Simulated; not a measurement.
Relaxation of C2H8OSi (intended: SMILES CO[SiH2]C; torsions set: C1-O2-Si3-C4 = -60 deg, H5-C1-O2-Si3 = -60 deg, O2-Si3-C4-H10 = 60 deg). Method: B3LYP (VWN5)/def2-TZVP, restricted as run.

Input:
```yaml
crystal:
  periodic: [false, false, false]
  atoms:
    - { symbol: C, position_ang: [1.4383, 0.7438, 0.6672] }
    - { symbol: O, position_ang: [0.7565, -0.3499, 1.2286] }
    - { symbol: Si, position_ang: [-0.2213, -1.0864, 0.0034] }
    - { symbol: C, position_ang: [-1.4553, 0.1527, -0.6524] }
    - { symbol: H, position_ang: [2.0947, 0.4254, -0.1738] }
    - { symbol: H, position_ang: [2.0941, 1.1844, 1.4458] }
    - { symbol: H, position_ang: [0.7339, 1.5419, 0.341] }
    - { symbol: H, position_ang: [0.6098, -1.5896, -1.1023] }
    - { symbol: H, position_ang: [-0.9531, -2.2178, 0.5914] }
    - { symbol: H, position_ang: [-0.9134, 1.018, -1.086] }
    - { symbol: H, position_ang: [-2.077, -0.3253, -1.437] }
    - { symbol: H, position_ang: [-2.1071, 0.5027, 0.1741] }
basis:
  gaussian: { orbitals: def2-TZVP }
hamiltonian:
  xc: b3lyp5
magnetization:
  spin_polarized: false
relax:
  f_tol: 0.004
  max_steps: 150
  escape_saddle: false
```

Output:

```
[...]
the calculation of the forces begins
reference -12128.57736239 eV, -445.7169970228 hartree; 21, 21 occupied and 157, 157 virtual orbitals, 1124 factors
relax step   1: F+E_penalty+E_count = -12128.57708633 eV  Δ(F+E_penalty+E_count) = +0.000e0 eV  max|allowed force component| = 1.464e0 eV/Å  Δτ_max = 0.0000 Å  (28 SCF iters, accepted)
these checks for a lower state are left out or cut short: starts, cluster_reference, orbital_swaps, neighbouring_geometries, increment
integrals: 0.09 GiB planned
1124 factors; their error is unknown
mean field: 0.82 GiB planned
mean field -12128.74718752 eV, -445.7232379813 hartree, gradient 5.6e-6 eV, S^2 0.000000; 0 other end points of the search recorded, 0 dependent functions left out
the calculation of the forces begins
reference -12128.74746515 eV, -445.7232481838 hartree; 21, 21 occupied and 157, 157 virtual orbitals, 1124 factors
relax step   2: F+E_penalty+E_count = -12128.74718752 eV  Δ(F+E_penalty+E_count) = -1.701e-1 eV  max|allowed force component| = 1.107e0 eV/Å  Δτ_max = 0.1768 Å  (29 SCF iters, accepted)
these checks for a lower state are left out or cut short: starts, cluster_reference, orbital_swaps, neighbouring_geometries, increment
integrals: 0.09 GiB planned
1124 factors; their error is unknown
mean field: 0.81 GiB planned
mean field evaluation 32: about -12128.8132 eV, gradient 5.5e-6 eV
mean field -12128.81317593 eV, -445.7256630104 hartree, gradient 5.5e-6 eV, S^2 0.000000; 0 other end points of the search recorded, 0 dependent functions left out
the calculation of the forces begins
reference -12128.81345369 eV, -445.7256732181 hartree; 21, 21 occupied and 157, 157 virtual orbitals, 1124 factors
relax step   3: F+E_penalty+E_count = -12128.81317593 eV  Δ(F+E_penalty+E_count) = -6.599e-2 eV  max|allowed force component| = 4.080e-1 eV/Å  Δτ_max = 0.1119 Å  (30 SCF iters, accepted)
these checks for a lower state are left out or cut short: starts, cluster_reference, orbital_swaps, neighbouring_geometries, increment
integrals: 0.09 GiB planned
1124 factors; their error is unknown
mean field: 0.81 GiB planned
mean field -12128.82494649 eV, -445.7260955706 hartree, gradient 1.1e-5 eV, S^2 0.000000; 0 other end points of the search recorded, 0 dependent functions left out
the calculation of the forces begins
reference -12128.82522507 eV, -445.7261058083 hartree; 21, 21 occupied and 157, 157 virtual orbitals, 1124 factors
relax step   4: F+E_penalty+E_count = -12128.82494649 eV  Δ(F+E_penalty+E_count) = -1.177e-2 eV  max|allowed force component| = 2.459e-1 eV/Å  Δτ_max = 0.0631 Å  (30 SCF iters, accepted)
these checks for a lower state are left out or cut short: starts, cluster_reference, orbital_swaps, neighbouring_geometries, increment
integrals: 0.09 GiB planned
1124 factors; their error is unknown
mean field: 0.81 GiB planned
mean field -12128.82806258 eV, -445.7262100848 hartree, gradient 1.6e-5 eV, S^2 0.000000; 0 other end points of the search recorded, 0 dependent functions left out
the calculation of the forces begins
reference -12128.82834347 eV, -445.7262204075 hartree; 21, 21 occupied and 157, 157 virtual orbitals, 1124 factors
relax step   5: F+E_penalty+E_count = -12128.82806258 eV  Δ(F+E_penalty+E_count) = -3.116e-3 eV  max|allowed force component| = 1.507e-1 eV/Å  Δτ_max = 0.0710 Å  (28 SCF iters, accepted)
these checks for a lower state are left out or cut short: starts, cluster_reference, orbital_swaps, neighbouring_geometries, increment
integrals: 0.09 GiB planned
1124 factors; their error is unknown
mean field: 0.81 GiB planned
mean field -12128.83035175 eV, -445.7262942102 hartree, gradient 1.1e-5 eV, S^2 0.000000; 0 other end points of the search recorded, 0 dependent functions left out
the calculation of the forces begins
reference -12128.83063255 eV, -445.7263045297 hartree; 21, 21 occupied and 157, 157 virtual orbitals, 1124 factors
relax step   6: F+E_penalty+E_count = -12128.83035175 eV  Δ(F+E_penalty+E_count) = -2.289e-3 eV  max|allowed force component| = 7.581e-3 eV/Å  Δτ_max = 0.0173 Å  (29 SCF iters, accepted)
these checks for a lower state are left out or cut short: starts, cluster_reference, orbital_swaps, neighbouring_geometries, increment
integrals: 0.09 GiB planned
1124 factors; their error is unknown
mean field: 0.81 GiB planned
mean field -12128.83039579 eV, -445.7262958286 hartree, gradient 1.1e-5 eV, S^2 0.000000; 0 other end points of the search recorded, 0 dependent functions left out
the calculation of the forces begins
reference -12128.83067664 eV, -445.7263061499 hartree; 21, 21 occupied and 157, 157 virtual orbitals, 1124 factors
relax step   7: F+E_penalty+E_count = -12128.83039579 eV  Δ(F+E_penalty+E_count) = -4.404e-5 eV  max|allowed force component| = 7.909e-3 eV/Å  Δτ_max = 0.0054 Å  (31 SCF iters, accepted)
these checks for a lower state are left out or cut short: starts, cluster_reference, orbital_swaps, neighbouring_geometries, increment
integrals: 0.09 GiB planned
1124 factors; their error is unknown
mean field: 0.81 GiB planned
mean field evaluation 64: about -12128.8304 eV, gradient 1.4e-4 eV
mean field -12128.83041896 eV, -445.7262966803 hartree, gradient 1.1e-5 eV, S^2 0.000000; 0 other end points of the search recorded, 0 dependent functions left out
the calculation of the forces begins
reference -12128.83069987 eV, -445.7263070035 hartree; 21, 21 occupied and 157, 157 virtual orbitals, 1124 factors
relax step   8: F+E_penalty+E_count = -12128.83041896 eV  Δ(F+E_penalty+E_count) = -2.318e-5 eV  max|allowed force component| = 5.568e-3 eV/Å  Δτ_max = 0.0061 Å  (30 SCF iters, accepted)
these checks for a lower state are left out or cut short: starts, cluster_reference, orbital_swaps, neighbouring_geometries, increment
integrals: 0.09 GiB planned
1124 factors; their error is unknown
mean field: 0.81 GiB planned
mean field -12128.83043207 eV, -445.7262971621 hartree, gradient 1.1e-5 eV, S^2 0.000000; 0 other end points of the search recorded, 0 dependent functions left out
the calculation of the forces begins
reference -12128.83071302 eV, -445.7263074867 hartree; 21, 21 occupied and 157, 157 virtual orbitals, 1124 factors
relax step   9: F+E_penalty+E_count = -12128.83043207 eV  Δ(F+E_penalty+E_count) = -1.311e-5 eV  max|allowed force component| = 4.528e-3 eV/Å  Δτ_max = 0.0075 Å  (30 SCF iters, accepted)
these checks for a lower state are left out or cut short: starts, cluster_reference, orbital_swaps, neighbouring_geometries, increment
integrals: 0.09 GiB planned
1124 factors; their error is unknown
mean field: 0.81 GiB planned
mean field -12128.83043502 eV, -445.7262972703 hartree, gradient 1.1e-5 eV, S^2 0.000000; 0 other end points of the search recorded, 0 dependent functions left out
the calculation of the forces begins
reference -12128.83071596 eV, -445.7263075949 hartree; 21, 21 occupied and 157, 157 virtual orbitals, 1124 factors
relax step  10: F+E_penalty+E_count = -12128.83043502 eV  Δ(F+E_penalty+E_count) = -2.944e-6 eV  max|allowed force component| = 1.742e-3 eV/Å  Δτ_max = 0.0025 Å  (31 SCF iters, accepted)
integrals: 0.09 GiB planned
1124 factors; their error is unknown
mean field: 0.81 GiB planned
mean field evaluation 96: about -12128.8155 eV, gradient 3.3e-2 eV
mean field -12128.83043502 eV, -445.7262972703 hartree, gradient 1.1e-5 eV, S^2 0.000000; 1 other end points of the search recorded, 0 dependent functions left out
the calculation of the forces begins
reference -12128.83071596 eV, -445.7263075949 hartree; 21, 21 occupied and 157, 157 virtual orbitals, 1124 factors
Total energy: -12128.83071596 eV, -445.7263075949 hartree
Atom 0 at     1.612514     0.782978     0.752639 Å, force     0.000507     0.000149    -0.001742 eV/Å
Atom 1 at     0.689277    -0.246329     1.061206 Å, force    -0.000349     0.000701     0.001671 eV/Å
Atom 2 at    -0.272023    -1.019697    -0.034599 Å, force    -0.000488     0.000290    -0.000682 eV/Å
Atom 3 at    -1.618176     0.080319    -0.729800 Å, force     0.000498    -0.000328     0.000229 eV/Å
Atom 4 at     2.274255     0.496334    -0.072543 Å, force    -0.000327     0.000202     0.000511 eV/Å
Atom 5 at     2.223141     0.969121     1.637075 Å, force    -0.000040    -0.000336     0.000029 eV/Å
Atom 6 at     1.100444     1.713075     0.483826 Å, force     0.000042    -0.000498     0.000343 eV/Å
Atom 7 at     0.564502    -1.525603    -1.158581 Å, force    -0.000102     0.000398    -0.000150 eV/Å
Atom 8 at    -0.862799    -2.159576     0.700862 Å, force    -0.000180    -0.000457     0.000093 eV/Å
Atom 9 at    -1.205174     0.926797    -1.283680 Å, force    -0.000461    -0.000040    -0.000349 eV/Å
Atom 10 at    -2.247046    -0.489629    -1.419859 Å, force     0.000249     0.000132     0.000194 eV/Å
Atom 11 at    -2.258815     0.472111     0.063455 Å, force     0.000650    -0.000214    -0.000148 eV/Å
Dipole moment:     0.011951     0.239672    -0.174203 e Å
```

Vibrations at the relaxed geometry, end of the output:

```
Atom 4 at     2.274256     0.496334    -0.072543 Å, force    -0.000378     0.000223     0.000485 eV/Å
Atom 5 at     2.223140     0.969121     1.637075 Å, force    -0.000032    -0.000341     0.000029 eV/Å
Atom 6 at     1.100444     1.713075     0.483826 Å, force     0.000029    -0.000503     0.000326 eV/Å
Atom 7 at     0.564502    -1.525603    -1.158581 Å, force    -0.000084     0.000397    -0.000133 eV/Å
Atom 8 at    -0.862799    -2.159576     0.700862 Å, force    -0.000181    -0.000450     0.000095 eV/Å
Atom 9 at    -1.205174     0.926797    -1.283680 Å, force    -0.000435    -0.000039    -0.000347 eV/Å
Atom 10 at    -2.247046    -0.489629    -1.419859 Å, force     0.000248     0.000136     0.000193 eV/Å
Atom 11 at    -2.258815     0.472110     0.063454 Å, force     0.000642    -0.000213    -0.000141 eV/Å
Dipole moment:     0.011949     0.239672    -0.174202 e Å
Vibrations: 74.91 92.84 153.29 211.50 273.71 510.84 656.43 742.32 758.06 769.02 888.64 947.06 962.81 1125.56 1180.43 1209.57 1290.87 1456.12 1460.03 1487.52 1499.07 1504.86 2181.98 2238.65 2991.83 3023.17 3041.81 3089.28 3090.03 3099.34 cm⁻¹, zero-point energy 2.604386 eV
```

Outcome: the intended bonds are there; minimum. Another start of this set ends 0.69 kcal/mol lower at this level (same bonds; that end against this one: another conformation, C–O–Si–C torsions 180° against 70°; Cs). Bonds are judged by distance (1.2 times the sum of covalent radii, 1.32 for bridging hydrogen, 1.5 where pieces are held stiffly; atoms across a flat four-ring of two O, N, S or halogen bridges, and doubly bridged s-block atoms, are not joined).
